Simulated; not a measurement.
Cr I, 24 electrons, occupied as [Ar] 3d5 4s1. Calculated with a radial shooting solver on a logarithmic mesh with Libxc functionals: scalar-relativistic Kohn-Sham, SCAN, spin-unpolarised, spherical densities, finite nucleus; meta-GGA in the generalised Kohn-Sham scheme; Fermi nuclear charge, rms radius 3.6452 fm.

Radial electron density D(r) = 4 pi r^2 rho(r):

```
   r/bohr * D(r) (the largest magnitude, 31.5, reaches the edge; | marks zero)
 0.005717 |    *
 0.006602 |      *
 0.007625 |        *
 0.008805 |          *
  0.01017 |             *
  0.01174 |                *
  0.01356 |                    *
  0.01566 |                        *
  0.01809 |                            *
  0.02073 |                                 *
  0.02394 |                                     *
  0.02764 |                                          *
  0.03192 |                                             *
  0.03687 |                                                *
  0.04258 |                                                 *
  0.04917 |                                                 *
  0.05679 |                                               *
  0.06559 |                                            *
  0.07574 |                                        *
  0.08748 |                                      *
    0.101 |                                     *
   0.1167 |                                       *
   0.1347 |                                           *
   0.1556 |                                                *
   0.1797 |                                                    *
   0.2075 |                                                      *
   0.2397 |                                                   *
   0.2768 |                                            *
   0.3197 |                                   *
   0.3692 |                          *
   0.4264 |                   *
   0.4924 |                 *
   0.5687 |                  *
   0.6568 |                     *
   0.7585 |                      *
    0.876 |                      *
    1.012 |                  *
    1.168 |              *
    1.349 |         *
    1.558 |      *
      1.8 |   *
    2.062 |  *
    2.381 | *
     2.75 | *
    3.176 |*
    3.668 |*
    4.236 |*
    4.892 *
     5.65 *
    6.525 *
    7.535 *
    8.703 *
    10.05 *
    11.61 *
```

D(r) has 3 maxima, at r = 0.0440, 0.204, 0.783 bohr, and minima at 0.0978, 0.496 bohr, inside which lie 2.12, 10.53 electrons.

The run behind this needed 0.13 s (wall time) on one thread (processor not recorded).
